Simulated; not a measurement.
Reactions of BFH4OSSi, SMILES `OB(F)[SiH2]S`.

Calculated with an electronic-structure code (gas phase, PBE0-D4/def2-TZVP geometries, no zero-point term in ΔE). CCSD(T)/CBS is the MP2 limit (def2-TZVPP, def2-QZVPP) plus CCSD(T) − MP2 in def2-TZVPP, frozen cores. This one scheme is used for every species. DFT in def2-TZVPP. For Ge outer-core shells are correlated without core-valence functions, which leaves a few kJ/mol of doubt a bond. Scalar relativity is left out up to krypton. Each species was taken in one conformer, which may not be the lowest.

| reaction | CCSD(T)/CBS(def2) (eV) |
| --- | --- |
| `OB(F)[SiH2]S` + NH₃ → `NB(O)F` + `[SiH3]S` | -1.17 |
| `OB(F)[SiH2]S` + H₂O → `O[SiH2]B(O)F` + H₂S | ? |
| `OB(F)[SiH2]S` → `FB(S)O[SiH3]` | -1.15 |
| `OB(F)[SiH2]S` + `C[O][GeH2][OH]` → `CO[SiH2]B(O)F` + `[OH][GeH2][SH]` | -0.55 |
| `OB(F)[SiH2]S` + H₂ → `FB[SiH2]S` + H₂O | ? |
| `OB(F)[SiH2]S` + `CO[SiH2]F` → `COB(O)F` + `F[SiH2][SiH2]S` | -0.26 |
| `OB(F)[SiH2]S` + H–F → `OB(F)F` + `[SiH3]S` | ? |
| `OB(F)[SiH2]S` + CH₃OH → `CO[SiH2]S` + `OBF` | -1.24 |
| `OB(F)[SiH2]S` + `CC(C)CCCl` → `FB(CCl)[SiH2]S` + `CC(C)CO` | 2.04 |
| `OB(F)[SiH2]S` + CH₃OH → `CO[SiH2]B(O)F` + H₂S | -0.37 |

(1) Fill in the missing values. (Estimate.)

Largest T1 diagnostic: 0.014, for `FB[SiH2]S`.

## Answers

(1) Computed: `OB(F)[SiH2]S` + H₂O → `O[SiH2]B(O)F` + H₂S: -0.22 eV; `OB(F)[SiH2]S` + H₂ → `FB[SiH2]S` + H₂O: +1.40 eV; `OB(F)[SiH2]S` + H–F → `OB(F)F` + `[SiH3]S`: -1.61 eV.

Wall times of runs on species here: PBE0-D4/def2-TZVP vibrational analysis (19 runs), 0.15 s to 3 min each. They ran on 2 to 4 threads of various AMD EPYC, Arm Neoverse and Intel Xeon processors (where recorded), plus one NVIDIA H100 GPU for one of the runs. Some shared hosts and GPUs; development build.
